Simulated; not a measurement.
Po V, 80 electrons, occupied as [Xe] 4f14 5d10 6s1.75 6p0.25 (fractional occupations, a model configuration).

All-electron calculation, Dirac Kohn-Sham, BLYP, spin-unpolarised, spherical densities, finite nucleus; open shells fill j = l - 1/2 first; Fermi nuclear charge, rms radius 5.5628 fm. Program: a radial shooting solver on a logarithmic mesh with Libxc functionals.

Energy parts (hartree):
total: -22238.1911
kinetic: 26095.1054
electron-nucleus: -56328.3557
Hartree: 8401.9677
exchange-correlation: -406.9084

Orbitals (lengths in bohr, moments of r in powers of bohr; r(max) is where P^2 peaks):
| orbital | occ. | eigenvalue (hartree) | <r^2> | <r> | <r^4> | r(max) |
|---|---|---|---|---|---|---|
| 1s1/2 | 2 | -3420.809 | 0.0003357 | 0.01554 | 3.139e-07 | 0.009479 |
| 2s1/2 | 2 | -618.1274 | 0.005019 | 0.06468 | 0.00004449 | 0.05548 |
| 2p1/2 | 2 | -594.5612 | 0.003516 | 0.05291 | 0.00002604 | 0.04040 |
| 2p3/2 | 4 | -504.2755 | 0.004694 | 0.06208 | 0.00004324 | 0.04835 |
| 3s1/2 | 2 | -151.1383 | 0.03249 | 0.1681 | 0.001600 | 0.1562 |
| 3p1/2 | 2 | -140.4002 | 0.02944 | 0.1587 | 0.001378 | 0.1452 |
| 3p3/2 | 4 | -120.1168 | 0.03573 | 0.1754 | 0.001999 | 0.1612 |
| 3d3/2 | 4 | -102.4524 | 0.02715 | 0.1521 | 0.001300 | 0.1249 |
| 3d5/2 | 6 | -98.16827 | 0.02885 | 0.1571 | 0.001452 | 0.1293 |
| 4s1/2 | 2 | -36.29365 | 0.1547 | 0.3700 | 0.03447 | 0.3501 |
| 4p1/2 | 2 | -31.58950 | 0.1562 | 0.3704 | 0.03604 | 0.3471 |
| 4p3/2 | 4 | -26.55578 | 0.1867 | 0.4053 | 0.05126 | 0.3793 |
| 4d3/2 | 4 | -18.88666 | 0.1921 | 0.4079 | 0.05787 | 0.3696 |
| 4d5/2 | 6 | -17.94728 | 0.2024 | 0.4189 | 0.06415 | 0.3792 |
| 4f5/2 | 6 | -7.97173 | 0.2161 | 0.4260 | 0.08901 | 0.3324 |
| 4f7/2 | 8 | -7.75191 | 0.2221 | 0.4320 | 0.09404 | 0.3368 |
| 5s1/2 | 2 | -7.79325 | 0.7338 | 0.8095 | 0.7687 | 0.7538 |
| 5p1/2 | 2 | -6.13257 | 0.8291 | 0.8582 | 1.005 | 0.7863 |
| 5p3/2 | 4 | -5.13006 | 1.005 | 0.9449 | 1.482 | 0.8615 |
| 5d3/2 | 4 | -2.77607 | 1.479 | 1.137 | 3.485 | 0.9795 |
| 5d5/2 | 6 | -2.64624 | 1.575 | 1.173 | 3.954 | 1.008 |
| 5f5/2 | 0 | -0.76598 | 7.815 | 2.577 | 106.0 | 2.109 |
| 5f7/2 | 0 | -0.76160 | 7.967 | 2.604 | 109.6 | 2.141 |
| 6s1/2 | 1.75 | -1.98419 | 3.976 | 1.889 | 22.51 | 1.724 |
| 6p1/2 | 0.25 | -1.56593 | 5.083 | 2.134 | 37.20 | 1.926 |
| 6p3/2 | 0 | -1.41677 | 6.049 | 2.330 | 52.15 | 2.117 |
| 6d3/2 | 0 | -0.90631 | 10.55 | 3.075 | 159.0 | 2.816 |
| 6d5/2 | 0 | -0.88898 | 10.97 | 3.136 | 171.5 | 2.883 |
| 7s1/2 | 0 | -0.86913 | 15.71 | 3.763 | 335.3 | 3.663 |

The highest occupied level is 6p1/2 at -42.611 eV. The density falls to 0.001 e/bohr^3 at r = 3.33 bohr. The electron density at the nucleus is 3.218e+06 e/bohr^3.

Cost: the run behind this needed 0.25 s on one thread (processor not recorded).
